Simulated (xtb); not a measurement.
F$_{2}$Ge, charge +2, triplet, at a GFN2-xTB geometry of the parent state (a state made from the parent by changing its charge; the spin is typed, not shown lowest); GFN0-xTB in xtb.

The xtb input:
```
$ xtb mol.xyz --gfn 0 --chrg 2 --uhf 2 --json

# file mol.xyz
3

Ge     0.01078596    -0.00766682     0.33769324
F      0.83389596     1.52835128    -0.59320123
F     -0.87224604    -1.50109147    -0.60748585
```

The log (banner, timings and long lists left out):

```
   ID    Z sym.   atoms
    1   32 Ge     1
    2    9 F      2, 3

           -------------------------------------------------
          |                Calculation Setup                |
           -------------------------------------------------

           -------------------------------------------------
          |                 G F N 0 - x T B                 |
           -------------------------------------------------

          ...................................................
          :                      SETUP                      :
          :.................................................:
          :  # basis functions                  18          :
          :  # atomic orbitals                  17          :
          :  # shells                            7          :
          :  # electrons                        16          :
          :  electronic temp.          300.0000000     K    :
          :  accuracy                    1.0000000          :
          :  -> integral cutoff          0.2500000E+02      :
          :  -> integral neglect         0.1000000E-07      :
          ...................................................

         :::::::::::::::::::::::::::::::::::::::::::::::::::::
         ::                     SUMMARY                     ::
         :::::::::::::::::::::::::::::::::::::::::::::::::::::
         :: total energy              -5.478378560177 Eh    ::
         :: gradient norm              0.035966741346 Eh/a0 ::
         :: HOMO-LUMO gap              3.880631815926 eV    ::
         ::.................................................::
         :: H0 energy                 -8.802789954336 Eh    ::
         :: repulsion energy           0.001708032250 Eh    ::
         :: electrostat energy         3.322949461977 Eh    ::
         :: -> Gsolv                   0.000000000000 Eh    ::
         ::    -> Gsasa                0.000000000000 Eh    ::
         ::    -> Gshift               0.000000000000 Eh    ::
         :: dispersion energy         -0.000246100068 Eh    ::
         :: short-range corr.          0.000000000000 Eh    ::
         :: add. restraining           0.000000000000 Eh    ::
         :: total charge               2.000000000000 e     ::
         :::::::::::::::::::::::::::::::::::::::::::::::::::::

           -------------------------------------------------
          |                Property Printout                |
           -------------------------------------------------

    * Orbital Energies and Occupations

         #    Occupation            Energy/Eh            Energy/eV
      -------------------------------------------------------------
         1        2.0000           -0.8220380             -22.3688
         2        2.0000           -0.8126882             -22.1144
         3        2.0000           -0.5323968             -14.4873
         4        1.9998           -0.4546899             -12.3727
         5        1.9268           -0.4490678             -12.2198
         6        1.9198           -0.4489734             -12.2172
         7        1.6315           -0.4471677             -12.1681
         8        1.5222           -0.4467403             -12.1564
         9        1.0000           -0.4207157             -11.4483 (HOMO)
        10                         -0.2781051              -7.5676 (LUMO)
        11                         -0.2296752              -6.2498
        12                         -0.1722625              -4.6875
        13                          0.0123778               0.3368
        14                          0.0184449               0.5019
        15                          0.0364680               0.9923
        16                          0.3312690               9.0143
        17                          0.4288023              11.6683
      -------------------------------------------------------------
                  HL-Gap            0.1426106 Eh            3.8806 eV
             Fermi-level            0.0000000 Eh            0.0000 eV

     #   Z          covCN         q      C6AA      α(0)
     1  32 Ge       1.346     1.465   256.098    33.428
     2   9 F        0.673     0.267     7.430     3.141
     3   9 F        0.673     0.267     7.430     3.141

 Mol. C6AA /au·bohr⁶  :        436.774888
 Mol. C8AA /au·bohr⁸  :      30088.685367
 Mol. α(0) /au        :         39.710380

Wiberg/Mayer (AO) data.
largest (>0.10) Wiberg bond orders for each atom

 ---------------------------------------------------------------------------
     #   Z sym  total        # sym  WBO       # sym  WBO       # sym  WBO
 ---------------------------------------------------------------------------
     1  32 Ge   1.529 --     2 F    0.764     3 F    0.764
     2   9 F    1.137 --     1 Ge   0.764     3 F    0.373
     3   9 F    1.137 --     1 Ge   0.764     2 F    0.373
 ---------------------------------------------------------------------------

Topologies differ in total number of bonds
Writing topology from bond orders to xtbtopo.mol

 dipole moment from electron density (au)
     X       Y       Z
   0.0111  -0.0079   0.3473  total (Debye):    0.883

           -------------------------------------------------
          | TOTAL ENERGY               -5.478378560177 Eh   |
          | GRADIENT NORM               0.035966741346 Eh/α |
          | HOMO-LUMO GAP               3.880631815926 eV   |
           -------------------------------------------------

normal termination of xtb
```
